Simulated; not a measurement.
The strontium ion Sr+, configuration [Kr] 5s1 (the NIST ground configuration). All-electron calculation, scalar-relativistic Kohn-Sham, PBE, spin-unpolarised, spherical densities, point nucleus. Program: a radial shooting solver on a logarithmic mesh with Libxc functionals.

Local quantities along the radius. ELF = 1/(1 + alpha^2) is the electron localisation function; alpha = (tau - tau_W)/tau_unif compares the Pauli kinetic energy density with that of the uniform gas. tau is taken from the large components.

```
   r/bohr * ELF (the largest magnitude, 1, reaches the edge; | marks zero)
 0.002043 |                                                      *
 0.002725 |                                                      *
 0.003635 |                                                      *
 0.004887 |                                                      *
 0.006518 |                                                      *
 0.008693 |                                                      *
  0.01169 |                                                      *
  0.01559 |                                                      *
  0.02079 |                                                     *
  0.02795 |                                                  *
  0.03728 |                                      *
  0.04973 |                    *
  0.06686 |                 *
  0.08917 |                              *
   0.1189 |                                         *
   0.1599 |                                     *
   0.2133 |                 *
   0.2844 |                  *
   0.3824 |                                      *
   0.5101 |                                         *
   0.6858 |                        *
   0.9146 |          *
     1.22 |                                   *
     1.64 |                                            *
    2.188 |                          *
    2.918 |    *
    3.923 |                *
    5.232 |                                                   *
    6.978 |                                                      *
    9.382 |                                                      *
```

On this mesh the ELF has minima near r = 0.058, 0.25, 0.91, 2.9 bohr, which separate the shells, and maxima near 0.0015 (1.00), 0.14 (0.77), 0.44 (0.78), 1.6 (0.82).

Self-consistent cycle (total energy in hartree, residual of the potential): 1: -3176.961430, 5e+00; 2: -3178.673985, 2e+00; 3: -3179.261464, 5e-01; 4: -3179.275393, 1e-01; 5: -3179.276420, 4e-02; 6: -3179.276618, 1e-02; 7: -3179.276610, 3e-04; 8: -3179.276609, 3e-04; 9: -3179.276610, 6e-06; 10: -3179.276610, 3e-06; 11: -3179.276610, 1e-06; 12: -3179.276610, 9e-09; 13: -3179.276610, 3e-09.

Cost: the calculation behind this took 0.1 s of wall time on one thread (processor not recorded).
